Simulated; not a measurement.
Species: CH$_{7}$ClNSi$_{2}$ (charge -1, singlet). It need not be the lowest isomer of its formula. Whether it binds its extra electron was not tested at this geometry. 
Geometry from a B3LYP-D3(BJ)/def2-TZVP optimisation:
```xyz
12

Si     0.5989     0.2430    -0.6048
C      1.8998    -1.1240    -0.4908
Cl     1.1414     1.4658     1.1201
N     -0.9553    -0.1987    -0.6846
Si    -2.2611    -0.9545    -0.0260
H      1.0449     1.1518    -1.7044
H      1.8227    -1.7807    -1.3623
H      2.9119    -0.7129    -0.4481
H      1.7332    -1.7281     0.4041
H     -2.9370    -0.2406     1.1166
H     -2.0399    -2.3432     0.5310
H     -3.3824    -1.1673    -1.0095
```
Charge -1, spin multiplicity 1.

Total electronic energies in hartree. Cores are frozen in the correlated levels unless marked. No spin-orbit coupling. Non-relativistic. CBS marks a two-point X^-3 extrapolation of the correlation energy; Hartree-Fock from the larger set.

```json
[
 {"level": "revPBE-D4/def2-TZVPD", "program": "unnamed code + dftd4", "energy (Eh)": "-1136.27655"},
 {"level": "BHLYP-D4/def2-TZVPD", "program": "unnamed code + dftd4", "energy (Eh)": "-1136.44302"},
 {"level": "BHLYP/def2-TZVPD", "program": "unnamed code", "energy (Eh)": "-1136.42644"},
 {"level": "wB97X-V/def2-TZVPD", "program": "unnamed code", "energy (Eh)": "…"},
 {"level": "B2GP-PLYP/def2-TZVPD", "program": "unnamed code", "energy (Eh)": "…"},
 {"level": "RI-MP2/cc-pV(Q+d)Z", "program": "unnamed code", "energy (Eh)": "-1134.90941"},
 {"level": "SCS-MP2/cc-pV(Q+d)Z", "program": "unnamed code", "energy (Eh)": "-1134.92129"},
 {"level": "CCSD/cc-pV(D+d)Z", "program": "unnamed code", "energy (Eh)": "-1134.62750"},
 {"level": "CCSD(T)/CBS(aug-cc-pV(T+d)Z,aug-cc-pV(Q+d)Z)", "program": "unnamed code", "energy (Eh)": "-1135.0482"}
]
```

Problem. Fill in the missing entries.

Solution. 
- wB97X-V/def2-TZVPD, energy (Eh): -1136.29731
- B2GP-PLYP/def2-TZVPD, energy (Eh): -1135.87863
